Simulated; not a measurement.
Two members of one family (Series W(O)2X2), computed with an electronic-structure code in the gas phase; def2 core potentials for W, no spin–orbit coupling. The two geometries come from different levels. A negative affinity means that the extra electron isn't bound at that geometry and level; within about 0.2 eV of zero the sign isn't settled. Names give formal oxidation states. A dash marks a value that wasn't run or was left out as unsound. The structures are stationary points that may keep the symmetry of their start. Remarks come from the PBE and PBE0 runs and from stability tests at other levels; not every state was tested. A HOMO above zero means that the electron is unbound at that level and held by the basis, or that self-interaction error raises the level; the energy of removing that electron tells which. HOMO above LUMO (over both spins in singlets and doublets, within one spin in higher multiplets; at PBE or PBE0), or a gap under 0.15 eV within one spin, warns that the state may not be the lowest or that an electron is smeared out.

First: WO2(NH2)2 (singlet, charge 0, B3LYP-D4/def2-SVP geometry).

```xyz
9

W    -0.386   -0.170   -0.498
O    -0.439   -1.770   -1.136
O    -1.440    0.943   -1.284
N     1.443    0.494   -0.705
H     1.687    1.472   -0.851
H     2.268   -0.098   -0.765
N    -0.916   -0.263    1.386
H    -0.819   -1.089    1.969
H    -1.398    0.481    1.884
```

| level | HOMO (eV) | LUMO (eV) | gap (eV) | vertical EA (eV) |
| --- | --- | --- | --- | --- |
| LDA (SPW92)/def2-TZVP | -6.62 | -2.38 | 4.24 | – |
| PBE-D4/def2-TZVPD | -6.48 | -2.25 | 4.23 | -0.35 |
| PBE0-D4/def2-SVP | -7.71 | -1.28 | 6.43 | – |
| PBE0-D4/def2-TZVP | -7.81 | -1.31 | 6.50 | – |
| PBE0-D4/def2-TZVPD | -7.86 | -1.39 | 6.47 | -0.47 |

Metal–donor distances: 2 × O 1.72 Å, 2 × N 1.96 Å. Remarks: HOMO above zero (-1 doublet), gap within one spin near zero at PBE or PBE0 (-1 doublet).

Second: WO2(CH3)2 (singlet, charge 0, PBE0-D4/def2-SVP geometry).

```csv
atom,x (Å),y (Å),z (Å)
W1,-0.1527,0.3854,-0.6680
O2,-1.3762,1.5535,-0.8653
O3,0.6893,0.1763,-2.1328
C4,-1.0562,-1.4466,-0.1517
H5,-1.7733,-1.7887,-0.9151
H6,-1.6016,-1.3341,0.8024
H7,-0.2809,-2.2251,-0.0387
C8,1.2022,1.0785,0.7897
H9,1.9987,0.3284,0.9396
H10,0.6709,1.2439,1.7432
H11,1.6798,2.0285,0.4967
```

Estimate the same table for the second.


```json
{"level": "LDA (SPW92)/def2-TZVP", "HOMO (eV)": "-7.45", "LUMO (eV)": "-3.41", "gap (eV)": "4.04", "vertical EA (eV)": "–"}
{"level": "PBE-D4/def2-TZVPD", "HOMO (eV)": "-7.27", "LUMO (eV)": "-3.19", "gap (eV)": "4.09", "vertical EA (eV)": "0.43"}
{"level": "PBE0-D4/def2-SVP", "HOMO (eV)": "-8.63", "LUMO (eV)": "-2.33", "gap (eV)": "6.29", "vertical EA (eV)": "–"}
{"level": "PBE0-D4/def2-TZVP", "HOMO (eV)": "-8.69", "LUMO (eV)": "-2.38", "gap (eV)": "6.30", "vertical EA (eV)": "–"}
{"level": "PBE0-D4/def2-TZVPD", "HOMO (eV)": "-8.70", "LUMO (eV)": "-2.40", "gap (eV)": "6.30", "vertical EA (eV)": "0.65"}
```

Metal–donor distances: 2 × O 1.70 Å, 2 × C 2.11 Å. Remarks: HOMO above zero (-1 doublet).

Timing: 20 timed runs behind this (inputs of 9 to 11 atoms) needed 0.65 to 26 s of wall time each (median 4.5 s), on 4 threads of Arm Neoverse V1 or Intel Xeon 6975P-C. For example: PBE0-D4/def2-SVP single point (2 runs, 9 to 11 atoms), 0.75 to 1.4 s each; PBE-D4/def2-TZVPD single point (4 runs, 9 to 11 atoms), 1.4 to 15 s each; PBE0-D4/def2-TZVPD single point (4 runs, 9 to 11 atoms), 1.9 to 26 s each; PBE0-D4/def2-TZVP single point (6 runs, 9 to 11 atoms), 1.4 to 17 s each; PBE0-D4/def2-SVP relaxation (11 atoms), 6.5 s; B3LYP-D4/def2-SVP relaxation (9 atoms), 14 s. Launch command: `dft run in.yaml --threads 4 --pin off --events-out ev --progress --plain --max-ram 3916MiB`. Each time covers all that its run computed. The hosts were shared with other jobs. The program was a development build.
